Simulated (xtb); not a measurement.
Input for xtb:
```
$ xtb mol.xyz --gfn 2 --uhf 2 --alpb dmf --json

# file mol.xyz
2

Sb    -0.00000000    -0.00000000    -0.03385819
H      0.00000000     0.00000000     1.72676754
```

### Question
What dipole moment does GFN2-xTB with ALPB(dmf) (xtb) give?

### Answer
1.26 D

### Question
What partial charges in atom order does GFN2-xTB with ALPB(dmf) give?

### Answer
Sb1 0.17, H2 -0.17

### Question
Give the total energy at the level GFN2-xTB with ALPB(dmf).

### Answer
-2.676377 Ha
